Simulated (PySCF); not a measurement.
**How exact exchange moves a shielding**

Molecule: SMILES CN([SiH3])[SiH2]O, CH9NOSi2.

Molfile (atoms numbered from 1):
```
CH9NOSi2
     RDKit          3D

 14 13  0  0  0  0  0  0  0  0999 V2000
   -0.9157   -1.3162    0.3602 C   0  0  0  0  0  0  0  0  0  0  0  0
   -0.2180   -0.0612    0.1104 N   0  0  0  0  0  0  0  0  0  0  0  0
   -1.1744    1.3988    0.2221 Si  0  0  0  0  0  4  0  0  0  0  0  0
    1.5093   -0.0365   -0.0889 Si  0  0  0  0  0  4  0  0  0  0  0  0
    2.3836    0.2515    1.3001 O   0  0  0  0  0  0  0  0  0  0  0  0
   -1.8296   -1.3984   -0.2544 H   0  0  0  0  0  0  0  0  0  0  0  0
   -1.2186   -1.4337    1.4174 H   0  0  0  0  0  0  0  0  0  0  0  0
   -0.2783   -2.1764    0.1008 H   0  0  0  0  0  0  0  0  0  0  0  0
   -2.3073    1.3506   -0.7557 H   0  0  0  0  0  0  0  0  0  0  0  0
   -1.7739    1.5612    1.5857 H   0  0  0  0  0  0  0  0  0  0  0  0
   -0.2871    2.5593   -0.0740 H   0  0  0  0  0  0  0  0  0  0  0  0
    1.8858    1.0860   -0.9826 H   0  0  0  0  0  0  0  0  0  0  0  0
    1.8632   -1.3771   -0.6510 H   0  0  0  0  0  0  0  0  0  0  0  0
    2.3531   -0.4258    1.9818 H   0  0  0  0  0  0  0  0  0  0  0  0
  1  2  1  0
  2  3  1  0
  2  4  1  0
  4  5  1  0
  1  6  1  0
  1  7  1  0
  1  8  1  0
  3  9  1  0
  3 10  1  0
  3 11  1  0
  4 12  1  0
  4 13  1  0
  5 14  1  0
M  END
```

GIAO shieldings (ppm, equivalent atoms averaged) in PySCF on the PBE0-D3(BJ)/def2-SVP geometry, basis pcSseg-1, gas phase, non-relativistic:

| functional | exact exchange (%) | σ(C1) | σ(N2) | σ(Si4) | σ(Si3) |
| --- | --- | --- | --- | --- | --- |
| BLYP | 0 | 136.9 | 211.3 | 346.0 | 376.4 |
| BP86 | 0 | 141.2 | 217.3 | 350.5 | 381.8 |
| PBE | 0 | 141.8 | 217.1 | 350.5 | 383.0 |
| B3LYP | 20 | 142.2 | 221.8 | 358.7 | 387.8 |
| mPW1PW91 | 25 | 146.9 | 229.1 | 366.7 | 395.8 |
| BHandHLYP | 50 | 148.8 | 234.5 | 379.1 | 405.8 |
| HF | 100 | 158.7 | 252.4 | 417.0 | 439.0 |

Question: Fit each shielding as a line in the percentage of exact exchange.

Answer: σ(C1) = 140.0 + 0.19 x (rms 1.8 ppm); σ(N2) = 215.8 + 0.37 x (rms 2.5 ppm); σ(Si4) = 348.2 + 0.67 x (rms 2.3 ppm); σ(Si3) = 379.5 + 0.58 x (rms 2.7 ppm). The functionals also differ in their semilocal parts, which the line can't hold; Hartree–Fock has no correlation at all.

Question: What does the line predict for PBE0 (25 %), and what does the run give?

Answer: σ(C1): 144.8 predicted, 147.7 computed; σ(N2): 225.1 predicted, 229.5 computed; σ(Si4): 364.9 predicted, 367.1 computed; σ(Si3): 394.0 predicted, 397.4 computed ppm.

Cost: 8 timed runs behind this (inputs of 14 atoms) took 5.4 to 17 s of wall time each (median 12 s), on one thread of various Arm Neoverse and Intel Xeon processors. For example: HF/pcSseg-1 NMR shielding, 5.4 s; PBE0/pcSseg-1 NMR shielding, 11 s; BHandHLYP/pcSseg-1 NMR shielding, 12 s; mPW1PW91/pcSseg-1 NMR shielding, 12 s; BLYP/pcSseg-1 NMR shielding, 17 s; PBE/pcSseg-1 NMR shielding, 17 s. This isn't a like-for-like benchmark. The hosts were shared with other jobs.
